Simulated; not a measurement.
```yaml
crystal:
  periodic: [false, false, false]
  atoms:
    - {symbol: C, position_ang: [3.705360, 0.000316, -0.150852]}
    - {symbol: C, position_ang: [3.159081, -1.205708, 0.256304]}
    - {symbol: C, position_ang: [1.737088, -1.068329, 0.270148]}
    - {symbol: C, position_ang: [0.881564, -2.094749, 0.631326]}
    - {symbol: C, position_ang: [-0.532525, -2.121119, 0.695890]}
    - {symbol: C, position_ang: [-1.403493, -1.088262, 0.402101]}
    - {symbol: C, position_ang: [-2.860505, -1.173266, 0.488202]}
    - {symbol: C, position_ang: [-3.410147, 0.023561, 0.129488]}
    - {symbol: C, position_ang: [-2.327902, 0.944881, -0.205931]}
    - {symbol: C, position_ang: [-2.323017, 2.262645, -0.624473]}
    - {symbol: N, position_ang: [-1.166153, 2.922127, -0.880422]}
    - {symbol: C, position_ang: [-0.023922, 2.286466, -0.724813]}
    - {symbol: C, position_ang: [0.124998, 0.918413, -0.296785]}
    - {symbol: C, position_ang: [1.430896, 0.337463, -0.165486]}
    - {symbol: C, position_ang: [2.657568, 0.941710, -0.408617]}
    - {symbol: C, position_ang: [-1.088149, 0.255193, -0.037102]}
    - {symbol: H, position_ang: [4.770666, 0.214111, -0.262716]}
    - {symbol: H, position_ang: [3.695263, -2.116610, 0.524929]}
    - {symbol: H, position_ang: [1.380211, -3.031450, 0.909400]}
    - {symbol: H, position_ang: [-0.984053, -3.067358, 1.014657]}
    - {symbol: H, position_ang: [-3.396728, -2.072877, 0.795682]}
    - {symbol: H, position_ang: [-4.472944, 0.269517, 0.093982]}
    - {symbol: H, position_ang: [-3.251594, 2.829135, -0.767300]}
    - {symbol: H, position_ang: [0.879533, 2.867685, -0.945253]}
    - {symbol: H, position_ang: [2.818905, 1.966555, -0.742338]}
basis:
  gaussian: {orbitals: def2-TZVP}
magnetization: {spin_polarized: true, initial_magnetization: 2}
hamiltonian: {xc: pbe0, dispersion: d4}
scf: {omitted_lower_state_checks: [starts]}
output: {orbitals: {seedname: orbitals}}
```

```sh
$ dft run in.yaml --threads 6 --pin off --events-out ev --progress --plain --max-ram 7833MiB
```

Task: Does this run fit into the memory that it is given?

Result: No. It has 550 basis functions, and the program plans for 9 GiB where 8 GiB are given.

Cost: the PBE0-D4/def2-TZVP single point behind this (25 atoms in its input) lasted 5.5 s of wall time on 6 threads of Intel Xeon 6975P-C. The host was shared, so the time is rough. The program was a development build.
